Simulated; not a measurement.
Reactions of F2GeH4Si, SMILES `F[SiH](F)[GeH3]`.

Isolated molecules relaxed with PBE0-D4/def2-TZVP; ΔE leaves out vibrations. CCSD(T)/CBS is the MP2 limit (def2-TZVPP, def2-QZVPP) plus CCSD(T) − MP2 in def2-TZVPP, frozen cores. This one scheme is used for every species. Functionals use def2-TZVPP. Elements past krypton have def2 core potentials. For Ge, Ta outer-core shells are correlated without core-valence functions, which leaves a few kJ/mol of doubt a bond. Scalar relativity is left out up to krypton. Each species was taken in one conformer, which may not be the lowest.

```tsv
reaction	CCSD(T)/CBS(def2) (kJ/mol)
`F[SiH](F)[GeH3]` + `O[SiH2]F` → `F[SiH2][O][GeH3]` + `F[SiH2]F`	?
`F[SiH](F)[GeH3]` + H₂ → `F[SiH2]F` + GeH₄	?
`F[SiH](F)[GeH3]` + CH₄ → `C[SiH](F)F` + GeH₄	?
`F[SiH](F)[GeH3]` + `CS[SiH](F)Cl` → `F[SiH](Cl)[S][GeH3]` + `C[SiH](F)F`	-116
`F[SiH](F)[GeH3]` + `N=C1O[SiH2]1` → `[GeH3]/[N]=C1\O[SiH2]1` + `F[SiH2]F`	-9
`F[SiH](F)[GeH3]` + `O[Si](F)(Cl)Cl` → `F[Si](Cl)(Cl)[O][GeH3]` + `F[SiH2]F`	-41
`F[SiH](F)[GeH3]` + `N[SiH](O)O` → `O[SiH](O)N[SiH](F)F` + GeH₄	-84
`F[SiH](F)[GeH3]` + `CCBO[SiH3]` → `CC[BH][GeH3]` + `F[SiH](F)O[SiH3]`	6
`F[SiH](F)[GeH3]` + `[F][Ta]([F])([Cl])([Cl])[Cl]` → `F[SiH](Cl)[GeH3]` + `[F][Ta]([F])([F])([Cl])[Cl]`	14
`F[SiH](F)[GeH3]` + `C#CCCS` → `F[SiH](S)[GeH3]` + `C#CCCF`	116
```

Question: Fill in the missing values. (Estimate.)

Answer: The calculation gave: `F[SiH](F)[GeH3]` + `O[SiH2]F` → `F[SiH2][O][GeH3]` + `F[SiH2]F`: -33.1 kJ/mol; `F[SiH](F)[GeH3]` + H₂ → `F[SiH2]F` + GeH₄: -15.7 kJ/mol; `F[SiH](F)[GeH3]` + CH₄ → `C[SiH](F)F` + GeH₄: -5.2 kJ/mol.

Largest T1 diagnostic: 0.018, for `[F][Ta]([F])([F])([Cl])[Cl]`.

Wall-clock times of runs on species here (2 to 14 atoms): PBE0-D4/def2-TZVPP single point (25 runs), 0.05 to 8 s each on 2 to 4 threads, plus one NVIDIA H100 GPU for 2 of the runs; PBE0-D4/def2-TZVP vibrational analysis (22 runs), 0.15 s to 4 min each on 2 to 4 threads, plus one NVIDIA H100 GPU for one of the runs. They ran on various AMD EPYC, Arm Neoverse and Intel Xeon processors (where recorded). Some hosts and some GPUs were shared, and the program was a development build.
